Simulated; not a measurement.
The numbers below are computed, except where a source is named.
The plutonium ion Pu19+, configuration [Xe] 4f14 5d6 6d1 (not the ground configuration). Code: a radial shooting solver on a logarithmic mesh with Libxc functionals. Model: non-relativistic Kohn-Sham, BLYP, spin-polarised, spherical densities, point nucleus; open shells are filled with parallel spins first (spin-orbit coupling, left out, can overturn this in heavy ions); relativity is left out, which matters for an element this heavy.

Normalised radial functions P(r) = r R(r), r in bohr:

```
   r/bohr * 5s up, o 5s down, + 6d down (the largest magnitude, 1.48, reaches the edge; | marks zero, & curves that meet)
 0.000534                             +&
0.0007122                             +&
0.0009424                             +&
 0.001257                             + &
 0.001676                             + &
 0.002218                             +  &
 0.002958                             +  &
 0.003946                             +   &
 0.005221                             +    &
 0.006963                             +    &
 0.009287                             +    &
  0.01229                             +   &
  0.01639                             + &
  0.02169                            &|+
  0.02892                        &    | +
  0.03858                     &       |  +
  0.05104                     &       |   +
  0.06808                          &  |     +
   0.0908                             |     &
   0.1201                             |   +      &
   0.1602                            +|      &
   0.2137                      &      |
   0.2828             &       +       |
   0.3771                       &    +|
    0.503                             |        +      &
   0.6656                             |           +              &
   0.8877                             +                   &
    1.184             +               |      &
    1.567           +                 |&
    2.089                    +        &
    2.787                           + &
    3.687                             &
```

5s up: eigenvalue -631.93 eV, 4 radial nodes at r = 0.0204, 0.0755, 0.186, 0.412 bohr, <r> = 0.700 bohr, 90 % of the charge inside 0.977 bohr. 5s down: eigenvalue -626.30 eV, 4 radial nodes at r = 0.0204, 0.0755, 0.186, 0.411 bohr, <r> = 0.700 bohr, 90 % of the charge inside 0.977 bohr. 6d down (empty): eigenvalue -264.04 eV, 3 radial nodes at r = 0.152, 0.390, 0.880 bohr, <r> = 1.40 bohr, 90 % of the charge inside 1.94 bohr.

Cost: the run behind this took 0.24 s of wall time on one thread (processor not recorded).
